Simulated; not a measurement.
Reaction (ligand exchange at the Si–F bond): `C[SiH](F)F` + `N[SiH](Cl)Cl` → `C[SiH](F)N[SiH](Cl)Cl` + H–F

Gas-phase electronic energies from the program, PBE0-D4/def2-TZVP geometries. CBS: MP2 limit from def2 TZ/QZ plus the TZ coupled-cluster correction, frozen cores. This one scheme is used for every species. Functionals use def2-TZVPP. B3LYP here is the variant with VWN-RPA as its local correlation; programs differ in this. One conformer a species, not always the lowest.

`C[SiH](F)F`:

Cartesian coordinates in Å:
```
C 0.792 0.342 -0.483
Si -0.654 -0.333 0.432
F -1.856 -0.597 -0.576
F -1.170 0.735 1.491
H 0.527 1.271 -0.993
H 1.140 -0.374 -1.232
H 1.617 0.549 0.203
H -0.396 -1.594 1.158
```

`N[SiH](Cl)Cl`:

Z-matrix (Å, degrees):
```
Si
Cl 1 2.041
Cl 1 2.056 2 107.0
N 1 1.692 2 107.5 3 124.1
H 1 1.472 2 110.9 3 -115.5
H 4 1.007 1 120.6 2 -43.0
H 4 1.008 1 120.1 2 169.5
```

`C[SiH](F)N[SiH](Cl)Cl`:

Z-matrix (Å, degrees):
```
C
Si 1 1.848
H 1 1.093 2 111.4
H 1 1.092 2 110.1 3 119.3
H 1 1.092 2 111.0 3 -120.7
F 2 1.602 1 108.3 3 -60.7
N 2 1.724 1 110.2 3 59.8
H 2 1.481 1 114.2 3 -178.1
Si 7 1.701 2 129.2 1 -18.6
H 7 1.012 2 116.0 1 158.8
Cl 9 2.041 7 108.4 2 -158.9
Cl 9 2.050 7 112.5 2 82.1
H 9 1.472 7 111.7 2 -37.5
```

H–F:

```xyz
2

F    -0.276   -0.162   -0.330
H     0.276    0.162    0.330
```

| level | ΔE (kcal/mol) | difference from CCSD(T)/CBS |
| --- | --- | --- |
| PBE-D4 | 17.8 | -0.2 |
| r2SCAN-D4 | 20.1 | 2.1 |
| PBE0-D4 | 17.7 | -0.3 |
| B3LYP-D4 | 18.9 | 0.9 |
| ωB97X-V | 19.4 | 1.4 |
| ωB97M-V | 19.1 | 1.1 |
| B2PLYP | 21.2 | 3.2 |
| PBE | 20.4 | 2.4 |
| r2SCAN | 20.9 | 2.9 |
| PBE0 | 20.0 | 2.0 |
| B3LYP | 22.9 | 4.9 |
| HF/def2-TZVPP | 24.2 | 6.2 |
| MP2/def2-TZVPP | 17.6 | -0.4 |
| SCS-MP2/def2-TZVPP | 19.1 | 1.1 |
| CCSD/def2-TZVPP | 19.1 | 1.1 |
| CCSD(T)/def2-TZVPP | 18.2 | 0.2 |
| HF/def2-QZVPP | 24.5 | 6.5 |
| MP2/def2-QZVPP | 17.7 | -0.3 |
| SCS-MP2/def2-QZVPP | 19.1 | 1.1 |
| HF/CBS(def2) | 24.6 | 6.6 |
| MP2/CBS(def2) | 17.5 | -0.5 |
| CCSD/CBS(def2) | 18.9 | 0.9 |
| CCSD(T)/CBS | 18.0 | 0 |

Largest T1 diagnostic among the species: 0.011.

In def2-TZVPP, CCSD(T) changes the Hartree–Fock value by −6.0 kcal/mol (the triples alone add −0.9 kcal/mol) and MP2 changes it by −6.6 kcal/mol. The D4 term adds −4.0 kcal/mol with B3LYP and −2.4 kcal/mol with PBE0; it sums over pairs of atoms, weighted by their polarisabilities, and B3LYP, whose exchange is more repulsive, gets the larger term.

CCSD(T)/CBS has its own doubt, a few kJ/mol and more with outer-core shells, so smaller differences from it don't rank the levels.

Wall-clock times of runs on species here (2 to 13 atoms): CCSD(T)/def2-QZVPP single point, 0.75 s on 2 threads; PBE0-D4/def2-TZVPP single point (4 runs), 0.15 to 8 s each on 2 threads, plus one NVIDIA H100 GPU for one of the runs; r2SCAN-D4/def2-TZVPP single point (4 runs), 0.5 to 12 s each on 2 threads, plus one NVIDIA H100 GPU for one of the runs; CCSD(T)/def2-TZVPP single point (4 runs), 0.25 to 23 s each on 2 threads, plus one NVIDIA H100 GPU for 3 of the runs; MP2/def2-QZVPP single point (3 runs), 13 to 16 s each on 2 threads, plus one NVIDIA H100 GPU for one of the runs; PBE0-D4/def2-TZVP vibrational analysis (3 runs), 1.2 s to 2.1 min each on 2 threads. The processor was AMD EPYC 7R13 (where recorded). Some hosts and some GPUs were shared with other jobs. The program was a development build.
